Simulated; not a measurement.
Computed with an electronic-structure code on PBE0-D4/def2-TZVP structures; ΔE is electronic, products minus reactants. CCSD(T)/CBS adds triple-zeta CCSD(T) − MP2 to the extrapolated MP2 energy (def2 sets, frozen cores). Functionals use def2-TZVPP. Each species was taken in one conformer, which may not be the lowest.

Consider the isomerisation: `C[Si](C)(N)F` → `C[SiH2]NCF`.

```json
{"species": "`C[Si](C)(N)F`", "ωB97X-V energy (Eh)": "-525.24510"}
{"species": "`C[SiH2]NCF`", "ωB97X-V energy (Eh)": "-525.13630"}
```

Task: Work out ΔE.

Result: ΔE = (-525.13630) − (-525.24510) = 0.10880 Eh = +68.3 kcal/mol. CCSD(T)/CBS gives +72.1 kcal/mol.

Largest T1 diagnostic among the species: 0.011.

In def2-TZVPP, CCSD(T) changes the Hartree–Fock value by +1.1 kcal/mol (the triples alone add −0.3 kcal/mol) and MP2 changes it by +3.8 kcal/mol. From PBE to PBE0 (25 % exact exchange), in def2-TZVPP and without D4, ΔE moves by +2.0 kcal/mol.

Wall times of runs on species here (13 atoms): PBE0-D4/def2-TZVPP single point (2 runs), 2.6 to 3.6 s each; CCSD(T)/def2-TZVPP single point (2 runs), 2.1 to 4.9 min each. They ran on 4 threads of Arm Neoverse V1 or Intel Xeon at 2.8 GHz. The hosts were shared, and the program was a development build.
